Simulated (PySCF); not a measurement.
C5H7F, SMILES CC1=C(F)CC1.

Geometry: PBE0-D3(BJ)/def2-SVP. The structure was generated by enumeration, and PubChem lists no compound with its InChIKey, so it may never have been made.

Two levels are set side by side: PBE/def2-TZVP (PySCF) and ωB97X/def2-TZVP (PySCF). Same geometry, gas phase. Differences are taken from unrounded values.

| quantity | PBE |
|---|---|
| orbital gap (eV) | 5.41 |
| highest occupied level (eV) | -5.50 |
| lowest empty level (eV) | -0.09 |
| dipole moment (D) | 1.33 |
| mean polarisability (bohr³) | 60.4 |

Question: These are the PBE values. What does ωB97X give? (The exact figures need the calculation; the answer reports its results.)

Answer: 
```json
[
 {"quantity": "orbital gap (eV)", "ωB97X": "12.14", "PBE minus ωB97X": "-6.73"},
 {"quantity": "highest occupied level (eV)", "ωB97X": "-8.96", "PBE minus ωB97X": "3.46"},
 {"quantity": "lowest empty level (eV)", "ωB97X": "3.18", "PBE minus ωB97X": "-3.27"},
 {"quantity": "dipole moment (D)", "ωB97X": "1.50", "PBE minus ωB97X": "-0.17"},
 {"quantity": "mean polarisability (bohr³)", "ωB97X": "57.7", "PBE minus ωB97X": "2.6"}
]
```

PBE's occupied levels lie high since its potential decays too fast outside the molecule; exact exchange lowers them and widens the gap. PBE's more diffuse valence density responds more strongly to a field. Differences between two approximate levels are no errors against the true value.

Rough cost on one machine, each run with all the roots and properties that it gave: ωB97X against PBE within a factor of 2.
